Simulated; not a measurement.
C₈H₁₆I₂NiO₂⁻, that is NiI2(THF)2 with one electron more. Charge -1, multiplicity 2. Geometry r2SCAN-D4/def2-SVP; atoms count from 1.

```xyz
29

Ni    1.1863    0.8583    1.4174
I     1.2009    3.3495    1.0263
I     1.7368   -1.1455    2.8380
O     1.0418    0.0854   -0.5074
C     2.3928   -0.2563   -0.8728
C     2.4597   -0.0447   -2.3787
C     1.5045    1.1376   -2.5583
C     0.3883    0.7893   -1.5848
H     2.5885   -1.2841   -0.5314
H     3.0762    0.4270   -0.3328
H     3.4849    0.1573   -2.7282
H     2.0816   -0.9329   -2.9162
H     1.9931    2.0716   -2.2315
H     1.1459    1.2679   -3.5919
H    -0.1065    1.6743   -1.1566
H    -0.3743    0.1196   -2.0200
O    -2.1941   -0.4325   -0.0625
C    -2.0246    0.5963    0.9056
C    -2.2379   -0.0560    2.2877
C    -2.1836   -1.5676    1.9810
C    -1.6411   -1.5907    0.5509
H    -2.7227    1.4151    0.6670
H    -0.9824    0.9982    0.8648
H    -1.4184    0.2443    2.9619
H    -3.1964    0.2342    2.7485
H    -1.5252   -2.1126    2.6760
H    -3.1929   -2.0141    2.0160
H    -0.5364   -1.5174    0.5708
H    -1.9449   -2.4715   -0.0388
```

In the def2 sets I takes a core potential; there is no spin–orbit coupling. Single mean-field runs in def2-TZVP are fitted with def2-universal-jkfit. In the doublet geometry the species has come apart into loosely held pieces.

Problem. Estimate the Mulliken populations from the PBE0/def2-TZVP orbitals of the program.

Solution. 
```json
{"atom": "Ni1", "charge (e)": "0.18", "spin (α − β)": "0.97", "d electrons": "8.95"}
{"atom": "I2", "charge (e)": "-0.64", "spin (α − β)": "0.01", "d electrons": "–"}
{"atom": "I3", "charge (e)": "-0.65", "spin (α − β)": "0.01", "d electrons": "–"}
{"atom": "O4", "charge (e)": "-0.29", "spin (α − β)": "0.02", "d electrons": "–"}
{"atom": "C5", "charge (e)": "-0.05", "spin (α − β)": "0.00", "d electrons": "–"}
{"atom": "C6", "charge (e)": "-0.17", "spin (α − β)": "0.00", "d electrons": "–"}
{"atom": "C7", "charge (e)": "-0.15", "spin (α − β)": "0.00", "d electrons": "–"}
{"atom": "C8", "charge (e)": "-0.10", "spin (α − β)": "0.00", "d electrons": "–"}
{"atom": "H9", "charge (e)": "0.13", "spin (α − β)": "0.00", "d electrons": "–"}
{"atom": "H10", "charge (e)": "0.12", "spin (α − β)": "0.00", "d electrons": "–"}
{"atom": "H11", "charge (e)": "0.10", "spin (α − β)": "0.00", "d electrons": "–"}
{"atom": "H12", "charge (e)": "0.08", "spin (α − β)": "0.00", "d electrons": "–"}
{"atom": "H13", "charge (e)": "0.12", "spin (α − β)": "0.00", "d electrons": "–"}
{"atom": "H14", "charge (e)": "0.09", "spin (α − β)": "0.00", "d electrons": "–"}
{"atom": "H15", "charge (e)": "0.15", "spin (α − β)": "0.00", "d electrons": "–"}
{"atom": "H16", "charge (e)": "0.10", "spin (α − β)": "0.00", "d electrons": "–"}
{"atom": "O17", "charge (e)": "-0.32", "spin (α − β)": "0.00", "d electrons": "–"}
{"atom": "C18", "charge (e)": "-0.02", "spin (α − β)": "0.00", "d electrons": "–"}
{"atom": "C19", "charge (e)": "-0.17", "spin (α − β)": "0.00", "d electrons": "–"}
{"atom": "C20", "charge (e)": "-0.19", "spin (α − β)": "0.00", "d electrons": "–"}
{"atom": "C21", "charge (e)": "-0.03", "spin (α − β)": "0.00", "d electrons": "–"}
{"atom": "H22", "charge (e)": "0.08", "spin (α − β)": "0.00", "d electrons": "–"}
{"atom": "H23", "charge (e)": "0.08", "spin (α − β)": "0.00", "d electrons": "–"}
{"atom": "H24", "charge (e)": "0.13", "spin (α − β)": "0.00", "d electrons": "–"}
{"atom": "H25", "charge (e)": "0.07", "spin (α − β)": "0.00", "d electrons": "–"}
{"atom": "H26", "charge (e)": "0.11", "spin (α − β)": "0.00", "d electrons": "–"}
{"atom": "H27", "charge (e)": "0.06", "spin (α − β)": "0.00", "d electrons": "–"}
{"atom": "H28", "charge (e)": "0.12", "spin (α − β)": "0.00", "d electrons": "–"}
{"atom": "H29", "charge (e)": "0.07", "spin (α − β)": "0.00", "d electrons": "–"}
```
Mulliken values depend strongly on the basis.

Problem. Where does the spin sit?

Solution. Summed by element: Ni 0.97, I 0.01, O 0.02, C 0.00, H 0.00, of 1 unpaired in all. Largest on single atoms: Ni1 0.97, O4 0.02, I3 0.01.

Problem. And the Mayer bond orders between heavy atoms (over 0.3)?

Solution. Ni1–I2 0.68 (2.52 Å); Ni1–I3 0.65 (2.52 Å); O4–C5 0.89 (1.44 Å); O4–C8 0.91 (1.44 Å); C5–C6 1.02 (1.52 Å); C6–C7 1.01 (1.53 Å); C7–C8 1.02 (1.52 Å); O17–C18 1.00 (1.42 Å); O17–C21 0.98 (1.42 Å); C18–C19 1.04 (1.54 Å); C19–C20 1.05 (1.54 Å); C20–C21 1.07 (1.53 Å).
